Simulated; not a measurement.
Someone meant to run HF/def2-TZVP on Cr (SMILES [Cr]), septet.

Here is a job for the program.
Input:
```yaml
crystal:
  periodic: [false, false, false]
  atoms:
    - {symbol: Cr, position_ang: [0.00000000, 0.00000000, 0.00000000]}
basis:
  gaussian:
    orbitals: def2-TZVP
hamiltonian:
  xc: hf
magnetization: {spin_polarized: true, initial_magnetization: 6}
accuracy: tight
```

It wrote (shortened):

```
Error: YAML parse error: error: line 11 column 1: unknown variant `tight`, expected one of low, medium, high
  --> <input>:11:1
   |
 9 |   xc: hf
10 | magnetization: {spin_polarized: true, initial_magnetization: 6}
11 | accuracy: tight
   | ^ unknown variant `tight`, expected one of low, medium, high
```

### Question
What went wrong, and how is it mended?

### Answer
accuracy has a value that isn't offered. The program stops before any SCF cycle: `Error: YAML parse error: error: line 11 column 1: unknown variant 'tight', expected one of low, medium, high`. Mend: low, medium or high.
```diff
 magnetization: {spin_polarized: true, initial_magnetization: 6}
-accuracy: tight
```
The mended run converges to -1043.33452 Eh.
